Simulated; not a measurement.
Charge is removed step by step from the 4s down level of Ac55+, starting from [Ar] 3d10 4s(up 1, down 1) 4p4. Calculated with a radial shooting solver on a logarithmic mesh with Libxc functionals: scalar-relativistic Kohn-Sham, PBEsol, spin-polarised, spherical densities, finite nucleus; open shells are filled with parallel spins first (spin-orbit coupling, left out, can overturn this in heavy ions); Fermi nuclear charge, rms radius 5.6697 fm.

| removed (e) | E - E(0) (eV) | eigenvalue (eV) | E minus straight line (eV) |
|---|---|---|---|
| 0 | 0.000 | -3776.5 | 0.000 |
| 0.125 | 472.33 | -3785.4 | -3.873 |
| 0.25 | 945.77 | -3794.3 | -6.632 |
| 0.375 | 1420.3 | -3803.1 | -8.282 |
| 0.5 | 1896.0 | -3812.0 | -8.824 |
| 0.625 | 2372.7 | -3820.8 | -8.263 |
| 0.75 | 2850.6 | -3829.5 | -6.603 |
| 0.875 | 3329.6 | -3838.3 | -3.847 |
| 1 | 3809.6 | -3847.0 | 0.000 |

Removing the whole electron costs 3809.6 eV by Delta-SCF, against 3776.5 eV from minus the eigenvalue at the starting occupation. Slater's transition state (half an electron removed) gives 3812.0 eV. Integrating minus the eigenvalue over the occupation (Janak's theorem) gives 3811.9 eV. In this scalar-relativistic scheme the density is built from large components alone, so the theorem holds only approximately. The mean slope of the eigenvalue, de/dn, is 70.5 eV per electron.

Timing: 9 timed runs behind this took 0.21 to 0.23 s of wall time each (median 0.22 s), on one thread (processor not recorded).
